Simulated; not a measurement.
A CCSD(T) single point on C3H6AlFSi (`F[C]1=C([SiH3])[CH2][AlH]1`).

```yaml
crystal:
  periodic: [false, false, false]
  atoms:
    - {symbol: F, position_ang: [1.268335, -1.877098, 1.120923]}
    - {symbol: C, position_ang: [1.169537, -0.653364, 0.597682]}
    - {symbol: C, position_ang: [0.026714, -0.158900, 0.075067]}
    - {symbol: Si, position_ang: [-1.632078, -1.012741, -0.052548]}
    - {symbol: C, position_ang: [0.244405, 1.270236, -0.439516]}
    - {symbol: Al, position_ang: [2.088402, 0.990067, 0.182520]}
    - {symbol: H, position_ang: [-2.030295, -1.069734, -1.485211]}
    - {symbol: H, position_ang: [-1.601082, -2.385173, 0.510422]}
    - {symbol: H, position_ang: [-2.645404, -0.199059, 0.672198]}
    - {symbol: H, position_ang: [0.054067, 1.366461, -1.511509]}
    - {symbol: H, position_ang: [-0.382510, 2.002927, 0.075091]}
    - {symbol: H, position_ang: [3.516808, 1.671079, 0.288984]}
basis:
  gaussian: {orbitals: def2-TZVPP}
correlation: {method: ccsd_t}
```

```sh
$ dft run in.yaml --threads 4 --pin off --events-out ev --progress --plain --max-ram 10444MiB
```

Log, shortened:

```
Functional definition: HF
1750 factors; integrals over basis functions are off by at most 1.1e-3 eV
mean field evaluation 1: about -20334.1371 eV, gradient 3.7e1 eV
mean field evaluation 2: about -20334.4415 eV, gradient 3.8e1 eV
mean field evaluation 4: about -20338.5575 eV, gradient 5.1e0 eV
mean field evaluation 8: about -20338.6646 eV, gradient 3.3e-1 eV
mean field evaluation 16: about -20338.6654 eV, gradient 1.8e-6 eV
mean field -20338.66536490 eV, -747.4321661175 hartree, gradient 1.8e-6 eV, S^2 0.000000; 0 other end points of the search recorded, 0 dependent functions left out
14 core orbitals not correlated: weight in the atoms' cores, before any rotation towards them, 1.000 or more for the frozen orbitals, at most 0.000 for the correlated occupied ones
reference -20338.66536490 eV, -747.4321661175 hartree; 16, 16 occupied and 262, 262 virtual orbitals, 1750 factors
second order -25.16584060 eV of doubles, -0.00000000 eV of singles
cycle   1  -25.55812848 eV  change   -3.9e-1 eV  update   1.2e-1
cycle   2  -26.25097106 eV  change   -6.9e-1 eV  update   3.8e-2
cycle   3  -26.41046189 eV  change   -1.6e-1 eV  update   2.0e-2
cycle   4  -26.39923464 eV  change    1.1e-2 eV  update   5.1e-3
cycle   5  -26.39641640 eV  change    2.8e-3 eV  update   2.5e-3
cycle   6  -26.39756090 eV  change   -1.1e-3 eV  update   7.1e-4
cycle   7  -26.39726731 eV  change    2.9e-4 eV  update   3.4e-4
cycle   8  -26.39712385 eV  change    1.4e-4 eV  update   1.2e-4
cycle   9  -26.39717223 eV  change   -4.8e-5 eV  update   6.3e-5
cycle  10  -26.39719581 eV  change   -2.4e-5 eV  update   2.2e-5
perturbative correction -1.13081036 eV, -0.0415565142 hartree
Total energy: -20366.19337107 eV, -748.4438016851 hartree
```

Run time 4.5 min (4 threads of an Arm Neoverse V2 on a shared host); peak host memory 9.1 GiB.

The correlation energy is -27.528 eV, 4.1 % of it from (T); the T1 diagnostic reads 0.0131.
